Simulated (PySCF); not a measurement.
Diatomic anions of H with the halogens

CCSD(T) with double-zeta basis sets in PySCF, for the lowest determinant that a PBE0 search found; no spin–orbit coupling. De refers to high-spin ground-configuration atoms (the charge goes to the atom of lower measured ionisation energy or higher electron affinity, which is not always the lowest computed limit).

```csv
M,basis,"reference, frozen orbitals",charged atom,state (unpaired electrons),Re (Å),ωe (cm⁻¹),De (eV)
Br,def2-SVPD,"UHF, 9",Br−,doublet (σ ↑),2.477,357,0.11
I,aug-cc-pVDZ/aug-cc-pVDZ-PP,"UHF, 4",I−,doublet (σ ↑),2.463,434,0.17
At,aug-cc-pVDZ/aug-cc-pVDZ-PP,"UHF, 4",At−,doublet (σ ↑),2.414,512,n/a
```

The shortest bond is that of HAt⁻ (2.414 Å), the longest that of HBr⁻ (2.477 Å).

The rows differ in basis set, which adds steps of its own.

Down a group the atoms grow and get heavier, so bonds lengthen and wavenumbers fall; the exceptions here are the shorter bond at I, At and the higher wavenumber at I, At. Relativity and the filled 4f shell contract the atoms of the sixth period.

Correlated steps freeze the inner cores (4 to 9 orbitals); shallow outer-core shells are correlated. Weak bonds: HBr⁻, HI⁻. Basis-set superposition, not corrected here, can be much of De in a small basis, most of all at correlated wavefunction levels. Spin–orbit coupling is left out. For an ion De counts to the pair picked by the measured ionisation energies or electron affinities, which need not be the lowest pair at this level. States were picked by a PBE0 search and need not be the measured ground states.
